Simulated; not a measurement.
`[CH3][Al]([CH3])[CH2]F` and `[CH3][Al]([CH3])[AlH][Cl]` differ in one atom or group.

PBE0-D4/def2-TZVP geometries, multiplicity 1. Each molecule was computed in one conformer, which needn't be the lowest.

```tsv
property	`[CH3][Al]([CH3])[CH2]F`
LUMO energy (B3LYP/def2-TZVPP) / eV	-0.88
LUMO energy (PBE/def2-TZVPP) / eV	-1.41
size of the dipole moment (ωB97M-V/def2-TZVPP) / D	1.92
LUMO energy (ωB97M-V/def2-TZVPP) / eV	0.90
size of the dipole moment (PBE/def2-TZVPP) / D	1.78
HOMO energy (ωB97M-V/def2-TZVPP) / eV	-9.65
```

Problem. What does the change do to each property? (An estimate is asked.)

Solution. The calculation gave: 
```csv
property,`[CH3][Al]([CH3])[AlH][Cl]`,shift
LUMO energy (B3LYP/def2-TZVPP) / eV,-2.62,-1.74
LUMO energy (PBE/def2-TZVPP) / eV,-3.17,-1.76
size of the dipole moment (ωB97M-V/def2-TZVPP) / D,2.56,0.64
LUMO energy (ωB97M-V/def2-TZVPP) / eV,-0.81,-1.71
size of the dipole moment (PBE/def2-TZVPP) / D,2.48,0.70
HOMO energy (ωB97M-V/def2-TZVPP) / eV,-8.63,1.02
```

With PBE0 the HOMO rises by 0.64 eV and the LUMO falls by 1.84 eV, so the gap narrows by about 2.48 eV. PBE moves the HOMO by 0.27 eV and ωB97M-V by 1.02 eV. Dipoles are sizes alone; their direction can turn.

B3LYP here is the variant with VWN-RPA as its local correlation; programs differ in this.

Positive LUMOs are unbound, so they and the gaps depend on the basis.

Wall-clock times of runs on species here (12 to 13 atoms): PBE0-D4/def2-TZVPP single point (2 runs), 2.6 to 7.5 s each; B97M-V/def2-TZVPP single point, 8.5 s; wB97M-V/def2-TZVPP single point (2 runs), 10 to 26 s each; PBE0-D4/def2-TZVP relaxation (2 runs), 21 s to 2.4 min each; PBE0-D4/def2-TZVP vibrational analysis, 2.6 min. They ran on 4 threads of Arm Neoverse N1 or Arm Neoverse V2. The hosts were shared with other jobs. The program was a development build.
